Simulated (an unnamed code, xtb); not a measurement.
# Ranking isomers of C6H4FNSe

6 gas-phase structures of C6H4FNSe, from a drawn sample of its isomers (lower ones may exist). Each was relaxed with GFN2-xTB:

A. `N#Cc1[se]ccc1CF`, a singlet
B. `CC#Cc1n[se]cc1F`, a singlet
C. `C=C1C=C[C@](F)(C#N)[Se]1`, a singlet
D. `C#Cc1c(F)n[se]c1C`, a singlet
E. `C#Cc1[se]c(F)nc1C`, a singlet
F. `C#Cc1cc(F)c(N)[se]1`, a singlet

Problem. Make a reasoned guess at their ranking by r2SCAN-D4/def2-SVP single-point energy.

Solution. Calculated order at r2SCAN-D4/def2-SVP: A (0.0), C (22.5), E (24.7), D (28.5), F (32.5), B (33.6) kcal/mol.

Energies above the lowest of each column, in kcal/mol; the last columns are at PBE0-D3(BJ)/def2-SVP geometries and were run for some of them only (a dash: not run or not comparable):

```json
{"structure": "A", "GFN2-xTB": "0.0", "HF/STO-3G": "0.0", "r2SCAN-D4/def2-SVP": "0.0", "PBE0-D3(BJ)/def2-SVP": "0.0", "CCSD(T)/def2-SVP + ΔMP2/def2-TZVPP": "0.0"}
{"structure": "C", "GFN2-xTB": "22.3", "HF/STO-3G": "19.2", "r2SCAN-D4/def2-SVP": "22.5", "PBE0-D3(BJ)/def2-SVP": "22.2", "CCSD(T)/def2-SVP + ΔMP2/def2-TZVPP": "18.7"}
{"structure": "E", "GFN2-xTB": "7.2", "HF/STO-3G": "31.9", "r2SCAN-D4/def2-SVP": "24.7", "PBE0-D3(BJ)/def2-SVP": "25.2", "CCSD(T)/def2-SVP + ΔMP2/def2-TZVPP": "29.6"}
{"structure": "D", "GFN2-xTB": "8.1", "HF/STO-3G": "36.8", "r2SCAN-D4/def2-SVP": "28.5", "PBE0-D3(BJ)/def2-SVP": "–", "CCSD(T)/def2-SVP + ΔMP2/def2-TZVPP": "–"}
{"structure": "F", "GFN2-xTB": "21.6", "HF/STO-3G": "50.8", "r2SCAN-D4/def2-SVP": "32.5", "PBE0-D3(BJ)/def2-SVP": "–", "CCSD(T)/def2-SVP + ΔMP2/def2-TZVPP": "–"}
{"structure": "B", "GFN2-xTB": "6.8", "HF/STO-3G": "38.5", "r2SCAN-D4/def2-SVP": "33.6", "PBE0-D3(BJ)/def2-SVP": "–", "CCSD(T)/def2-SVP + ΔMP2/def2-TZVPP": "–"}
```

Every level run on A puts it lowest or level with the lowest. Flexible structures stand in one conformer each, not always the lowest. Frequencies (GFN2-xTB) were run for A, C, E alone. ΔMP2 is the change of the MP2 energy from the smaller to the larger basis.

Over these structures GFN2-xTB departs from r2SCAN-D4/def2-SVP by 8.9 kcal/mol on average once a common shift is removed. The r2SCAN-D4/def2-SVP energy: about 2.4 s on a shared host. (unnamed code, xtb 6.7.1.)

Hardware used for the timed run behind this: 4 threads of Arm Neoverse V2. The machine was shared with other jobs. The unnamed code was a development build.
